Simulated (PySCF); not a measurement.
Electric field gradients of `[NH3]->[Mo](<-[NH3])(<-[NH3])(<-[C-]#[O+])(<-[C-]#[O+])<-[C-]#[O+]`, C₃H₉MoN₃O₃

Geometry:
| atom | x (Å) | y (Å) | z (Å) |
| --- | --- | --- | --- |
| Mo1 | -0.276 | 0.007 | 0.002 |
| N2 | -0.141 | -0.021 | 2.284 |
| H3 | -0.906 | -0.615 | 2.599 |
| H4 | -0.304 | 0.897 | 2.693 |
| H5 | 0.709 | -0.395 | 2.710 |
| N6 | -0.123 | 0.020 | -2.279 |
| H7 | -0.390 | 0.926 | -2.661 |
| H8 | -0.812 | -0.648 | -2.620 |
| H9 | 0.767 | -0.236 | -2.708 |
| N10 | 2.083 | -0.042 | 0.017 |
| H11 | 2.473 | -0.984 | 0.018 |
| H12 | 2.464 | 0.438 | 0.832 |
| H13 | 2.477 | 0.440 | -0.791 |
| C14 | -2.191 | 0.055 | -0.006 |
| O15 | -3.364 | 0.082 | -0.008 |
| C16 | -0.444 | 2.003 | 0.018 |
| O17 | -0.683 | 3.142 | 0.030 |
| C18 | -0.550 | -1.977 | -0.016 |
| O19 | -0.851 | -3.101 | -0.029 |

Method: field gradients with picture change at PBE0/pcSseg-1 (x2c-TZVPall-2c with s functions decontracted on Mo), 2c X2C, spin–orbit coupling included (SNSO), isolated molecule, Gaussian nuclear model, structure from PBE0-D3(BJ)/def2-SVP; PySCF 2.14 with density-fitted X2C routines.

Quadrupole moments (barn): 95Mo -0.022, 17O -0.02558, 14N 0.02044. Density functionals give field gradients at transition metals only roughly, most of all for d10 centres.

Q: Give Vzz, the asymmetry η and eQq/h.

A: 
| nucleus | atoms | Vzz (au) | η | eQq/h (MHz) |
| --- | --- | --- | --- | --- |
| 95Mo | Mo1 | -1.899 | 0.83 | 9.82 |
| 17O | O15 | -0.344 | 0.07 | 2.07 |
| 14N | N2/N6 | -0.673 | 0.15 | -3.23 |
| 14N | N10 | -0.758 | 0.04 | -3.64 |

Q: What do the heavy atoms' gradients become without picture change?

A: 
| atoms | with picture change | without |
| --- | --- | --- |
| Mo1 | -1.899 | -1.986 |

Vzz in au. Without picture change the untransformed operator acts on decoupled orbitals, whose amplitude near the nucleus is too large.

Timing: the PySCF run behind this (19 atoms in its input) took 13 min of wall time on one thread of Arm Neoverse V1, with a peak memory of 2.1 GiB. The host was shared, so the time is rough.
